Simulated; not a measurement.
Ligand exchange: C2H8BN + In(NH2)3 → C2H9BN2 + InH(NH2)2

Gas-phase species: C2H8BN `BN(C)C`, singlet; In(NH2)3, singlet; C2H9BN2 `CN(C)BN`, singlet; InH(NH2)2, singlet. The partners trade H for NH2: B–H and In–NH2 bonds give way to B–NH2 and In–H.

Shapes, held fixed at every level: PBE0-D4/def2-TZVP. Flexible molecules stand in one conformer, not always the lowest. Programs: an electronic-structure code. The zero-point and thermal change to 298 K, harmonic and unscaled (PBE0-D4/def2-TZVP), is -2.6 kJ/mol.

```json
{"level": "HF/def2-TZVPP", "kind": "Hartree–Fock", "ΔH(298 K) (kJ/mol)": "-93.8", "less CCSD(T)/def2-TZVPP": "-12.4"}
{"level": "SPW92/def2-TZVPP", "kind": "LDA", "ΔH(298 K) (kJ/mol)": "-110.3", "less CCSD(T)/def2-TZVPP": "-28.9"}
{"level": "r2SCAN-D4/def2-TZVPP", "kind": "meta-GGA", "ΔH(298 K) (kJ/mol)": "-93.5", "less CCSD(T)/def2-TZVPP": "-12.1"}
{"level": "r2SCAN0-D4/def2-TZVPP", "kind": "global hybrid", "ΔH(298 K) (kJ/mol)": "-97.2", "less CCSD(T)/def2-TZVPP": "-15.8"}
{"level": "MP2/def2-TZVPP", "kind": "perturbation theory", "ΔH(298 K) (kJ/mol)": "-79.4", "less CCSD(T)/def2-TZVPP": "+2.0"}
{"level": "CCSD/def2-SVP", "kind": "coupled cluster or CI", "ΔH(298 K) (kJ/mol)": "-98.9", "less CCSD(T)/def2-TZVPP": "-17.5"}
{"level": "CCSD(T)/def2-TZVPP", "kind": "coupled cluster or CI", "ΔH(298 K) (kJ/mol)": "-81.4", "less CCSD(T)/def2-TZVPP": "0.0"}
```

The highest level, CCSD(T)/def2-TZVPP, gives ΔH(298 K) = -81.4 kJ/mol; the levels span -110.3 to -79.4. The column of differences is taken from that level and isn't an error. No measured value is set beside it here. For atoms past krypton def2 sets carry core potentials with scalar relativity. Outer-core shells of In are correlated, in sets that cover them unevenly.

Cost: 24 timed runs behind this (inputs of 8 to 14 atoms) took 0.6 s to 5 min of wall time each (median 5.9 s), on 2 to 4 threads of Intel Xeon 6975P-C (where recorded). For example: r2SCAN0-D4/def2-TZVPP single point (4 runs), 1.9 to 10 s each; r2SCAN-D4/def2-TZVPP single point (4 runs), 1.8 to 10 s each; PBE0-D4/def2-TZVP vibrational analysis (4 runs), 51 s to 5 min each; CCSD(T)/def2-TZVPP single point (4 runs), 32 s to 3.8 min each. This isn't a like-for-like benchmark. Some hosts were shared, so the times are rough. The program was a development build.
